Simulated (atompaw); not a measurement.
PBEsol PAW (atompaw) dataset for thorium (Th), scalar-relativistic all-electron reference.

* Element: Th
* Generator: atompaw 4.2.0.5
* Type: PAW
* Functional: PBEsol
* Relativity: scalar-relativistic
* Frozen core: [Xe] 4f14
* Valence charge: 22
* Reference configuration: 5d10 5f0 6s2 6p6 6d2 7s2 7p0
* Partial waves: 6s (bound): rc 2.35 bohr; 7s (bound): rc 2.70 bohr; 6p (bound): rc 2.70 bohr; 7p (bound, empty): rc 2.70 bohr; 5d (bound): rc 1.25 bohr; 6d (bound): rc 1.60 bohr; 5f (bound, empty): rc 1.45 bohr; 5f channel at 0.4 Ry: rc 1.45 bohr
* Local potential: troulliermartins scheme with l = 4 at 0 Ry, radius 2.20 bohr
* Core correction: smooth core density matched at 2.30 bohr
* Augmentation charge: gaussian compensation charge, radius 2.50 bohr; PAW radius 2.70 bohr; waves and projectors: custom polynom2 7 10 vanderbiltortho

Problem. What does a ghost test show?

Solution. Ghost state, extra bound levels that the all-electron valence spectrum of the same l lacks: s at -16.5 eV. A true bound ghost makes a file unfit for plane-wave use. The logarithmic derivative shows an extra or strongly shifted pseudo pole above the reference energy (p near 0.91 Ry).

Problem. Is the overlap operator S = 1 + Σ q|β⟩⟨β| positive definite (Bessel basis up to 400 Ry)?

Solution. Yes: its lowest eigenvalue is 0.42 (s channel).

The atompaw run behind this needed 11 s of wall time on one thread (processor not recorded).
